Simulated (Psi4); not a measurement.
Al2Br2F4, singlet, at a GFN2-xTB geometry (such geometries of metal compounds can be far from the true shape). Base run: PBE0/pcseg-1 run with Psi4 1.11.

Geometry (Å):
```xyz
8

Al     1.5581    -0.0013     0.0004
Al    -1.5581     0.0014     0.0073
Br     0.0016     1.8155    -0.0110
F      2.2619     0.0024     1.4743
F      2.2734    -0.0063    -1.4680
Br    -0.0016    -1.8156    -0.0003
F     -2.2553     0.0063     1.4843
F     -2.2799    -0.0023    -1.4578
```
All else is at Psi4's defaults (density fitting).

Each row names what was changed in the base input (with any setting that the change needs).

```tsv
change	E (Eh)	dipole (D)	core-seconds (rough)
base	-6031.10382	0.02	20
functional = x3lyp	-6032.02138	0.02	20
functional = wb97x-v	-6031.63122	0.02	100
functional = wb97m-v	-6031.89361	0.02	200
functional = wb97x	-6032.28380	0.02	30
functional = m06-2x	-6032.25651	0.02	30
functional = b97m-v	-6031.06077	0.02	100
functional = r2scan	-6032.07190	0.02	30
functional = hf (with energy('scf'))	-6026.08133	0.02	8
functional = svwn	-6023.39728	0.02	10
functional = tpss	-6032.18849	0.02	30
functional = m06-l	-6032.01049	0.02	20
functional = hse06	-6031.13325	0.02	30
```

Total energies compare only within one method and basis.
